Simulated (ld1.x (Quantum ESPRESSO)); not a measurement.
# Building the TM potential for At (PBE, scalar-relativistic).

* Element: At
* Generator: ld1.x (Quantum ESPRESSO) 7.5
* Type: norm-conserving Troullier–Martins (Kleinman–Bylander form)
* Functional: PBE
* Relativity: scalar-relativistic
* Frozen core: [Xe] 4f14 5d10
* Valence charge: 7
* Reference configuration: 6s2 6p4.5 (charge +0.5)
* Partial waves: 6s (bound): rc 1.80 bohr; 6p (bound): rc 2.10 bohr; 6d channel at 0.1 Ry: rc 1.60 bohr
* Local potential: the d channel
* Core correction: a·sin(br)/r model core, default radius (core density twice the valence density)

Poles of the logarithmic derivatives, all-electron (AE) and pseudo (PS). s: poles at -0.1 (AE) and -0.1 (PS) Ry. p: poles at 2.2 (AE) and 2.1 (PS) Ry. d: poles at -3.1 (AE) and no energy (PS) Ry. Test radius 2.31 bohr.

- Cutoffs needed: 35 Ry and 60 Ry (the cutoffs (Ry, on a coarse ladder) from which the occupation-weighted sum of valence levels, in a spherical-Bessel basis at the reference potential, stays within 10 and 1 mRy of its value at 400 Ry)
- Ghost test: ghost states, extra bound levels that the all-electron valence spectrum of the same l lacks: s at -1574.1 eV, p at -819.7 eV; a true bound ghost makes a file unfit for plane-wave use (spherical-Bessel basis up to 400 Ry, 20 bohr box)
- Largest excitation error: -119 meV (all-electron minus pseudo) for 6s2 6p2, out of 7 test configurations

The calculation behind this took 1.7 s (wall time) on one thread (processor not recorded).
